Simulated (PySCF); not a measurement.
[Fe(NCS)6]4-: Fe(II) (d6), charge -4. The structure is a PBE0-D3(BJ)/def2-SVP, IEF-PCM water geometry optimised for multiplicity 5; coordination octahedral, point group C1, metal–donor distances 2.16–2.18 Å.

Method (PySCF 2.14, density fitting): CASSCF(6,5) with orbitals averaged over all microstates of the shell, strongly contracted NEVPT2 on the averaged canonical orbitals; basis x2c-TZVPall on the metal, x2c-SVPall elsewhere; spin-free X2C; IEF-PCM water; spin-orbit coupling by state interaction with the mean-field operator over all roots.

CASSCF energies above the lowest CASSCF root:

```
    state  CASSCF / cm⁻¹
5T2g-like              0
5T2g-like             27
5T2g-like             32
 5Eg-like           8459
 5Eg-like           8658
3T1g-like          16018
3T1g-like          16128
3T1g-like          16139
3T2g-like          19472
3T2g-like          19484
3T2g-like          19558
1A1g-like          19688
3T1g-like          22520
3T1g-like          22529
3T1g-like          22606
3T2g-like          25094
3T2g-like          25099
3T2g-like          25116
1T1g-like          25650
1T1g-like          25750
1T1g-like          25760
3T1g-like          26161
```

Problem. How does dynamic correlation (SC-NEVPT2) move these states?

Solution. 
| state | NEVPT2 / cm⁻¹ | shift / cm⁻¹ |
| --- | --- | --- |
| 5T2g-like | 0 | 0 |
| 5T2g-like | 29 | +2 |
| 5T2g-like | 34 | +2 |
| 5Eg-like | 10335 | +1876 |
| 5Eg-like | 10564 | +1907 |
| 3T1g-like | 12247 | -3771 |
| 3T1g-like | 12387 | -3741 |
| 3T1g-like | 12400 | -3739 |
| 3T2g-like | 16761 | -2711 |
| 3T2g-like | 16775 | -2709 |
| 3T2g-like | 16892 | -2666 |
| 1A1g-like | 13726 | -5962 |
| 3T1g-like | 20904 | -1617 |
| 3T1g-like | 20914 | -1614 |
| 3T1g-like | 21013 | -1594 |
| 3T2g-like | 22800 | -2294 |
| 3T2g-like | 22804 | -2295 |
| 3T2g-like | 22808 | -2308 |
| 1T1g-like | 21879 | -3771 |
| 1T1g-like | 22006 | -3744 |
| 1T1g-like | 22018 | -3742 |
| 3T1g-like | 23594 | -2567 |

5T2g-like (29 cm⁻¹), 5T2g-like (34 cm⁻¹) lie within 300 cm⁻¹ of 5T2g-like at NEVPT2 level, inside the method's error: they are parts of one split term, whose order is undecided. NEVPT2 lifts 5Eg-like from 8459 to 10335 cm⁻¹; on the d shell alone it tends to overshoot states that fill the eg-type orbitals. Gaps between spin states lean to high spin in this active space. The geometry optimisation stopped short of its thresholds.

Time and hardware: the PySCF run behind this (19 atoms in its input) took 2.6 min of wall time on one thread of Arm Neoverse V1, with a peak memory of 1.2 GiB. The host was shared with other jobs, which can slow a run.
